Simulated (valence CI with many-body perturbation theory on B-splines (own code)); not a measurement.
**E1 line list for Ds⁹⁶⁺**

Method: configuration interaction combined with many-body perturbation theory (CI+MBPT): four valence electrons over a frozen Dirac-Fock core [Ne], a basis of 11 s, 11 p, 10 d, 8 f, 5 g, 2 h functions for each j, with the one-electron correlation potential Σ1, the two-electron term Σ2, the three-electron term Σ3, Breit, model QED; selected CI, second order for the rest, scaled by the run's own slope (own B-spline code, finite nucleus).

No measured spectrum was set against this ion. As an estimate, large intervals hold to a few tenths of a per cent, small ones and those within an open d or f shell to about a per cent. Among the levels kept, up to 720 cm⁻¹ of a level comes from second order outside the variational space, and about a tenth of that is noise between levels of different J, which matters for small intervals.

Lines 101 to 150 of 530 in falling wavelength, among levels below 77105 × 10³ cm⁻¹, chosen from the strongest by gf and those to the six lowest levels. Wavelengths and rates use the calculated energies. Electric multipoles are in the length gauge, E1 and E2 with the static RPA response of the core. Weak lines are less certain than strong ones. Lines between different terms over intervals too small for the method are left out, as are lines whose strength nearly cancels. The highest levels of a list are the least certain.

Levels are named by their leading jj configuration (3d3/2^4 stands for four electrons in 3d with j = 3/2), which in mixed levels can hold well under half, so a name can repeat and another be missing. Letters in brackets count levels of one name in rising energy.

```
λ vac (nm)                           Upper                           Lower   A (s⁻¹)  S (a.u.) with core polarisation  S without
     1.382  (3s 3p1/2 3p3/2 3d5/2) J=2 [d]      (3s 3p1/2 3p3/2^2) J=1 [b]  3.33e+12                         2.17e-02   2.18e-02
     1.381          (3s^2 3p3/2 3d5/2) J=1              (3s^2 3p3/2^2) J=0  2.95e+12                         1.15e-02   1.16e-02
     1.381  (3s 3p1/2 3d3/2 3d5/2) J=2 [b]  (3s 3p1/2 3p3/2 3d3/2) J=2 [c]  1.34e+12                         8.69e-03   8.76e-03
     1.381      (3s 3p1/2 3d5/2^2) J=4 [b]  (3s 3p1/2 3p3/2 3d5/2) J=3 [c]  5.90e+11                         6.90e-03   6.95e-03
     1.380          (3s^2 3d3/2 3d5/2) J=2          (3s^2 3p3/2 3d3/2) J=1  2.05e+12                         1.33e-02   1.34e-02
     1.380  (3s 3p1/2 3p3/2 3d5/2) J=4 [b]          (3s 3p1/2 3p3/2^2) J=3  1.68e+12                         1.96e-02   1.97e-02
     1.378      (3s 3p3/2^2 3d5/2) J=2 [a]                (3s 3p3/2^3) J=2  3.78e+12                         2.45e-02   2.46e-02
     1.377  (3s 3p1/2 3d3/2 3d5/2) J=2 [a]  (3s 3p1/2 3p3/2 3d3/2) J=1 [a]  1.54e+12                         9.90e-03   9.98e-03
     1.377      (3s 3p1/2 3d5/2^2) J=3 [b]  (3s 3p1/2 3p3/2 3d5/2) J=3 [c]  7.10e+11                         6.40e-03   6.45e-03
     1.377      (3s 3p3/2^2 3d5/2) J=3 [b]                (3s 3p3/2^3) J=2  8.36e+11                         7.54e-03   7.60e-03
     1.377       (3p1/2^2 3p3/2 3d5/2) J=1           (3p1/2^2 3p3/2^2) J=0  1.89e+12                         7.31e-03   7.37e-03
     1.376          (3s^2 3p1/2 3d5/2) J=2          (3s^2 3p1/2 3p3/2) J=1  2.78e+12                         1.79e-02   1.80e-02
     1.376      (3s 3p1/2 3d5/2^2) J=3 [a]  (3s 3p1/2 3p3/2 3d5/2) J=2 [b]  6.93e+11                         6.24e-03   6.28e-03
     1.375  (3s 3p1/2 3d3/2 3d5/2) J=2 [c]  (3s 3p1/2 3p3/2 3d3/2) J=1 [c]  1.21e+12                         7.74e-03   7.80e-03
     1.374          (3s 3p1/2^2 3d5/2) J=3          (3s 3p1/2^2 3p3/2) J=2  2.52e+12                         2.26e-02   2.28e-02
     1.374  (3s 3p1/2 3p3/2 3d5/2) J=2 [c]      (3s 3p1/2 3p3/2^2) J=1 [a]  2.82e+12                         1.81e-02   1.82e-02
     1.371      (3s 3p1/2 3d3/2 3d5/2) J=5      (3s 3p1/2 3p3/2 3d3/2) J=4  2.66e+12                         3.72e-02   3.75e-02
     1.370  (3s 3p1/2 3d3/2 3d5/2) J=3 [a]  (3s 3p1/2 3p3/2 3d3/2) J=2 [a]  2.32e+12                         2.06e-02   2.08e-02
     1.370      (3s 3p3/2^2 3d5/2) J=2 [c]                (3s 3p3/2^3) J=1  5.28e+12                         3.35e-02   3.38e-02
     1.369       (3p1/2^2 3p3/2 3d5/2) J=3  (3s 3p1/2 3p3/2 3d3/2) J=2 [b]  3.23e+12                         2.87e-02   2.89e-02
     1.369          (3s^2 3d3/2 3d5/2) J=1          (3s^2 3p3/2 3d3/2) J=1  1.39e+12                         5.29e-03   5.33e-03
     1.369      (3s 3p1/2 3d5/2^2) J=2 [a]  (3s 3p1/2 3p3/2 3d5/2) J=3 [a]  7.80e+11                         4.93e-03   4.97e-03
     1.368  (3s 3p1/2 3p3/2 3d5/2) J=1 [c]      (3s 3p1/2 3p3/2^2) J=1 [a]  1.82e+12                         6.90e-03   6.95e-03
     1.368          (3s^2 3d3/2 3d5/2) J=1          (3s^2 3p3/2 3d3/2) J=0  1.51e+12                         5.74e-03   5.78e-03
     1.368  (3s 3p1/2 3p3/2 3d5/2) J=3 [a]      (3s 3p1/2 3p3/2^2) J=2 [a]  3.88e+12                         3.43e-02   3.45e-02
     1.368       (3p1/2^2 3d3/2 3d5/2) J=1       (3p1/2^2 3p3/2 3d3/2) J=1  1.06e+12                         4.01e-03   4.04e-03
     1.368  (3s 3p1/2 3d3/2 3d5/2) J=2 [c]  (3s 3p1/2 3p3/2 3d3/2) J=1 [b]  1.05e+12                         6.64e-03   6.69e-03
     1.367          (3s 3p1/2 3d5/2^2) J=0  (3s 3p1/2 3p3/2 3d5/2) J=1 [b]  3.14e+12                         3.96e-03   3.99e-03
     1.367  (3s 3p1/2 3d3/2 3d5/2) J=4 [b]  (3s 3p1/2 3p3/2 3d3/2) J=3 [a]  1.21e+12                         1.37e-02   1.38e-02
     1.365  (3s 3p1/2 3p3/2 3d5/2) J=2 [c]      (3s 3p1/2 3p3/2^2) J=2 [b]  9.28e+11                         5.82e-03   5.87e-03
     1.364  (3s 3p1/2 3p3/2 3d5/2) J=1 [b]          (3s 3p1/2 3p3/2^2) J=0  1.71e+12                         6.41e-03   6.46e-03
     1.362  (3s 3p1/2 3d3/2 3d5/2) J=1 [a]  (3s 3p1/2 3p3/2 3d3/2) J=1 [a]  1.36e+12                         5.09e-03   5.13e-03
     1.360          (3s^2 3p3/2 3d5/2) J=3              (3s^2 3p3/2^2) J=2  5.09e+12                         4.43e-02   4.46e-02
     1.360  (3s 3p1/2 3p3/2 3d5/2) J=3 [d]      (3s 3p1/2 3p3/2^2) J=2 [b]  3.01e+12                         2.62e-02   2.64e-02
     1.360  (3s 3p1/2 3d3/2 3d5/2) J=2 [a]  (3s 3p1/2 3p3/2 3d3/2) J=2 [a]  1.11e+12                         6.89e-03   6.94e-03
     1.360       (3p1/2^2 3d3/2 3d5/2) J=4          (3s 3p1/2 3d3/2^2) J=3  8.13e+11                         9.08e-03   9.15e-03
     1.360  (3s 3p1/2 3d3/2 3d5/2) J=4 [c]      (3s 3p1/2 3p3/2 3d3/2) J=4  4.07e+11                         4.55e-03   4.58e-03
     1.359           (3p1/2^2 3d5/2^2) J=4  (3s 3p1/2 3d3/2 3d5/2) J=4 [b]  4.80e+11                         5.35e-03   5.39e-03
     1.357      (3s 3p1/2 3d5/2^2) J=1 [b]  (3s 3p1/2 3p3/2 3d5/2) J=1 [c]  1.66e+12                         6.16e-03   6.21e-03
     1.357  (3s 3p1/2 3d3/2 3d5/2) J=1 [a]      (3s 3p1/2 3p3/2 3d3/2) J=0  1.56e+12                         5.76e-03   5.81e-03
     1.356              (3s^2 3d5/2^2) J=0          (3s^2 3p3/2 3d5/2) J=1  6.84e+12                         8.42e-03   8.49e-03
     1.355           (3p1/2^2 3d5/2^2) J=2       (3p1/2^2 3p3/2 3d5/2) J=2  2.48e+12                         1.52e-02   1.54e-02
     1.354  (3s 3p1/2 3p3/2 3d5/2) J=4 [c]          (3s 3p1/2 3p3/2^2) J=3  2.61e+12                         2.88e-02   2.90e-02
     1.354  (3s 3p1/2 3d3/2 3d5/2) J=4 [d]  (3s 3p1/2 3p3/2 3d3/2) J=3 [c]  1.72e+12                         1.90e-02   1.91e-02
     1.354      (3s 3p1/2 3d5/2^2) J=3 [a]  (3s 3p1/2 3p3/2 3d5/2) J=3 [b]  2.95e+12                         2.53e-02   2.55e-02
     1.352          (3s^2 3d3/2 3d5/2) J=4          (3s^2 3p3/2 3d3/2) J=3  2.79e+12                         3.06e-02   3.08e-02
     1.352      (3s 3p1/2 3d5/2^2) J=2 [b]  (3s 3p1/2 3p3/2 3d5/2) J=2 [b]  1.82e+12                         1.11e-02   1.12e-02
     1.351      (3s 3p1/2 3d5/2^2) J=1 [b]  (3s 3p1/2 3p3/2 3d5/2) J=2 [c]  1.20e+12                         4.39e-03   4.42e-03
     1.348           (3p1/2^2 3d5/2^2) J=0       (3p1/2^2 3p3/2 3d5/2) J=1  4.26e+12                         5.14e-03   5.18e-03
     1.348              (3s^2 3d5/2^2) J=2          (3s^2 3p3/2 3d5/2) J=2  3.97e+12                         2.40e-02   2.42e-02
```

Cost: the calculation behind this took 84 s (wall time) on one thread of Intel Xeon 6975P-C (Granite Rapids). The host was shared with other jobs.
